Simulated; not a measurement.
Species: Si29H27(OCH3)9 nanodot, groups spread as far apart as possible, charge 0, multiplicity 1, gas phase. Level: PBE0-D3(BJ)/def2-SVP // PBE-D3(BJ)/def2-SVP.  1 Ha = 27.2114 eV.

| state (all at the geometry of the parent) | total energy (Ha) |
|---|---|
| parent, N electrons | -9440.60536 |
| N − 1 electrons | -9440.32779 |
| N + 1 electrons | -9440.64981 |

Question: Work out the vertical ionisation energy, the vertical electron affinity, and from them the chemical potential μ = −(IE + EA)/2, the hardness η = IE − EA and the electrophilicity μ²/(2η).

Answer: IE = E(N − 1) − E(N) = 0.27757 Ha = 7.55 eV. EA = E(N) − E(N + 1) = 0.04445 Ha = 1.21 eV. Both are measured against an electron at rest far away. Fundamental gap IE − EA = 6.34 eV. The basis has no diffuse functions, which puts the anion too high, so the affinity is too small and the gap too large. μ = −(7.55 + 1.21)/2 = -4.38 eV. η = 6.34 eV. μ²/(2η) = 1.51 eV.
